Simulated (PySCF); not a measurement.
Species: C6H5Cl3Si.
SMILES with atom numbers: `[Cl:1][Si:2]([Cl:3])([Cl:4])[c:5]1[cH:6][cH:7][cH:8][cH:9][cH:10]1` (hydrogens: H11 on C6; H12 on C7; H13 on C8; H14 on C9; H15 on C10)

The same species was optimised twice, with GFN2-xTB and with PBE0-D3(BJ)/def2-SVP (PySCF), and the same property calculations (PySCF, gas phase) were run on both structures.

```json
{"coordinate": "Si2–C5 (Å)", "GFN2-xTB": "1.891", "PBE0-D3(BJ)/def2-SVP": "1.849", "change": "-0.042"}
{"coordinate": "Si2–Cl3 (Å)", "GFN2-xTB": "2.023", "PBE0-D3(BJ)/def2-SVP": "2.052", "change": "+0.029"}
{"coordinate": "Si2–Cl4 (Å)", "GFN2-xTB": "2.023", "PBE0-D3(BJ)/def2-SVP": "2.051", "change": "+0.028"}
{"coordinate": "Cl1–Si2 (Å)", "GFN2-xTB": "2.026", "PBE0-D3(BJ)/def2-SVP": "2.052", "change": "+0.026"}
{"coordinate": "C8–C9 (Å)", "GFN2-xTB": "1.384", "PBE0-D3(BJ)/def2-SVP": "1.395", "change": "+0.011"}
{"coordinate": "C6–C7 (Å)", "GFN2-xTB": "1.383", "PBE0-D3(BJ)/def2-SVP": "1.393", "change": "+0.010"}
{"coordinate": "C7–C8 (Å)", "GFN2-xTB": "1.385", "PBE0-D3(BJ)/def2-SVP": "1.394", "change": "+0.009"}
{"coordinate": "C9–C10 (Å)", "GFN2-xTB": "1.383", "PBE0-D3(BJ)/def2-SVP": "1.392", "change": "+0.009"}
{"coordinate": "C5–C10 (Å)", "GFN2-xTB": "1.395", "PBE0-D3(BJ)/def2-SVP": "1.403", "change": "+0.008"}
{"coordinate": "C5–C6 (Å)", "GFN2-xTB": "1.395", "PBE0-D3(BJ)/def2-SVP": "1.402", "change": "+0.007"}
{"coordinate": "Cl1–Si2–C5 (°)", "GFN2-xTB": "110.0", "PBE0-D3(BJ)/def2-SVP": "111.4", "change": "+1.4"}
{"coordinate": "C6–C5–C10 (°)", "GFN2-xTB": "118.2", "PBE0-D3(BJ)/def2-SVP": "119.3", "change": "+1.1"}
{"coordinate": "Cl1–Si2–Cl3 (°)", "GFN2-xTB": "108.8", "PBE0-D3(BJ)/def2-SVP": "107.8", "change": "-1.0"}
{"coordinate": "Si2–C5–C10 (°)", "GFN2-xTB": "120.9", "PBE0-D3(BJ)/def2-SVP": "120.0", "change": "-0.9"}
{"coordinate": "Cl1–Si2–Cl4 (°)", "GFN2-xTB": "108.8", "PBE0-D3(BJ)/def2-SVP": "107.9", "change": "-0.9"}
{"coordinate": "C5–C10–C9 (°)", "GFN2-xTB": "120.9", "PBE0-D3(BJ)/def2-SVP": "120.3", "change": "-0.6"}
{"coordinate": "C5–C6–C7 (°)", "GFN2-xTB": "120.9", "PBE0-D3(BJ)/def2-SVP": "120.3", "change": "-0.6"}
{"coordinate": "C7–C8–C9 (°)", "GFN2-xTB": "119.7", "PBE0-D3(BJ)/def2-SVP": "120.1", "change": "+0.4"}
{"coordinate": "Cl1–Si2–C5–C6 (°)", "GFN2-xTB": "89", "PBE0-D3(BJ)/def2-SVP": "98", "change": "+9"}
```

Rotational constants: A = 1084, B = 497.9, C = 458.4 MHz (GFN2-xTB) against A = 1063, B = 500.0, C = 457.9 MHz (PBE0-D3(BJ)/def2-SVP). Point groups within 0.08 Å: Cs and C1. Atoms that the bonding makes alike are paired by their places after alignment.

On the GFN2-xTB structure: HOMO (eV) -7.85 [PBE0/pcSseg-1]; LUMO (eV) -1.22 [PBE0/pcSseg-1]; dipole (D) 2.66 [PBE0/pcSseg-1]; GIAO shielding of Cl1/Cl3/Cl4 (mean) (ppm) 819.7 [PBE0/pcSseg-1]; GIAO shielding of Si2 (ppm) 331.2 [PBE0/pcSseg-1]; GIAO shielding of C5 (ppm) 44.9 [PBE0/pcSseg-1]; GIAO shielding of C6/C10 (mean) (ppm) 48.4 [PBE0/pcSseg-1]; GIAO shielding of C7/C9 (mean) (ppm) 53.4 [PBE0/pcSseg-1]; GIAO shielding of C8 (ppm) 49.0 [PBE0/pcSseg-1].

**Question.** What do these properties become on the PBE0-D3(BJ)/def2-SVP structure?

**Answer.** 
```json
{"property": "HOMO (eV)", "level": "PBE0/pcSseg-1", "on GFN2-xTB": "-7.85", "on PBE0-D3(BJ)/def2-SVP": "-7.92", "change": "-0.07"}
{"property": "LUMO (eV)", "level": "PBE0/pcSseg-1", "on GFN2-xTB": "-1.22", "on PBE0-D3(BJ)/def2-SVP": "-1.41", "change": "-0.19"}
{"property": "dipole (D)", "level": "PBE0/pcSseg-1", "on GFN2-xTB": "2.66", "on PBE0-D3(BJ)/def2-SVP": "3.12", "change": "+0.46"}
{"property": "energy, GFN2-xTB geometry as zero (kcal/mol)", "level": "PBE0/pcSseg-1", "on GFN2-xTB": "0.0", "on PBE0-D3(BJ)/def2-SVP": "-1.0", "change": "-1.0"}
{"property": "GIAO shielding of Cl1/Cl3/Cl4 (mean) (ppm)", "level": "PBE0/pcSseg-1", "on GFN2-xTB": "819.7", "on PBE0-D3(BJ)/def2-SVP": "808.8", "change": "-10.9"}
{"property": "GIAO shielding of Si2 (ppm)", "level": "PBE0/pcSseg-1", "on GFN2-xTB": "331.2", "on PBE0-D3(BJ)/def2-SVP": "325.0", "change": "-6.2"}
{"property": "GIAO shielding of C5 (ppm)", "level": "PBE0/pcSseg-1", "on GFN2-xTB": "44.9", "on PBE0-D3(BJ)/def2-SVP": "47.3", "change": "+2.4"}
{"property": "GIAO shielding of C6/C10 (mean) (ppm)", "level": "PBE0/pcSseg-1", "on GFN2-xTB": "48.4", "on PBE0-D3(BJ)/def2-SVP": "45.1", "change": "-3.3"}
{"property": "GIAO shielding of C7/C9 (mean) (ppm)", "level": "PBE0/pcSseg-1", "on GFN2-xTB": "53.4", "on PBE0-D3(BJ)/def2-SVP": "50.5", "change": "-2.9"}
{"property": "GIAO shielding of C8 (ppm)", "level": "PBE0/pcSseg-1", "on GFN2-xTB": "49.0", "on PBE0-D3(BJ)/def2-SVP": "45.8", "change": "-3.2"}
```

The heavy atoms differ by 0.094 Å rms after alignment (one structure mirrored). Among bonds between heavy atoms Si2–C5 changes most (-0.042 Å). Changes are differences of the printed values. Neither structure is proved a minimum here.

Conformer computed: `[Cl:1][Si:2]([Cl:3])([Cl:4])[c:5]1[cH:6][cH:7][cH:8][cH:9][cH:10]1`: Cl1–Si2–C5–C6 98°.

Wall times with 15 atoms in the input: PBE0/pcSseg-1 NMR shielding (2 runs), 45 to 48 s each; PBE0-D3(BJ)/def2-SVP geometry optimisation, 1.7 min. They ran on one thread (processor not recorded). The times give a sense of scale, and aren't a controlled comparison.
